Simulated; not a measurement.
Cost and result for the atomization energy of C$_{2}$H$_{6}$N$_{2}$Si (`C/N=C1\N[SiH2]1`) (11 atoms, 11 bonds).

```csv
atom,x (Å),y (Å),z (Å)
C1,0.0241,1.2782,-1.5060
N2,0.7957,0.9595,-0.3229
C3,0.3716,0.0311,0.4083
N4,-0.6928,-0.8608,0.4544
Si5,0.3558,-1.1620,1.7866
H6,0.3897,0.7059,-2.3667
H7,-1.0517,1.0790,-1.4002
H8,0.1505,2.3357,-1.7447
H9,-1.3842,-1.1123,-0.2340
H10,1.1941,-2.3844,1.7779
H11,-0.1526,-0.8698,3.1473
```

Total charge 0; spin multiplicity 1. All single points use the PBE0-D4/def2-TZVP geometry. Program: an electronic-structure code. All runs use 4 threads of an Arm Neoverse V2 on a shared host. Times are those of one run each, without the atoms' runs, and a repeat can differ threefold. Electronic energies, without spin–orbit coupling; frozen cores. CCSD(T)/CBS adds CCSD(T) − MP2 in def2-TZVPP to the MP2 limit, and its time is that of the two runs behind it. T1 = 0.014. B3LYP takes the VWN-RPA correlation (the form of Gaussian; ORCA's B3LYP/G).

CCSD(T)/CBS is a level of theory with its own doubt, some kJ/mol a heavy atom from the limit and from the frozen cores, so smaller differences don't rank the functionals.

```tsv
level	functions	wall time	atomization (kJ/mol)	difference from CCSD(T)/CBS	per bond
PBE-D4/def2-TZVPP (with forces)	250	2.2 s	4185.9	151.6	13.8
PBE0-D4/def2-TZVPP	250	2.6 s	4074.7	40.4	3.7
B3LYP-D4/def2-TZVPP (with forces)	250	3.9 s	4071.0	36.7	3.3
r2SCAN-D4/def2-TZVPP (with forces)	250	4.4 s	4051.2	16.9	1.5
B2PLYP/def2-TZVPP	250	4.8 s	4011.3	-23.0	-2.1
ωB97X-V/def2-TZVPP	250	6.5 s	4074.0	39.7	3.6
ωB97M-V/def2-TZVPP (with forces)	250	9.5 s	4067.7	33.4	3.0
MP2/def2-QZVPP	478	19 s	4056.3	22.0	2.0
CCSD(T)/def2-TZVPP	250	2.1 min	3904.6	-129.7	-11.8
CCSD(T)/CBS(def2)	–	2.4 min	4034.3	0.0	0.0
```

In def2-TZVPP, CCSD(T) changes the Hartree–Fock value by +1179.6 kJ/mol (the triples alone add +79.8 kJ/mol) and MP2 changes it by +1253.6 kJ/mol; breaking electron pairs costs correlation energy, which Hartree–Fock lacks. From PBE to PBE0 (25 % exact exchange), in def2-TZVPP and without D4, the atomization energy moves by −107.7 kJ/mol: exact exchange takes away binding that semilocal exchange gives to molecules. The D4 term adds +35.2 kJ/mol with B3LYP and +18.4 kJ/mol with PBE0; it sums over pairs of atoms, weighted by their polarisabilities, and B3LYP, whose exchange is more repulsive, gets the larger term.
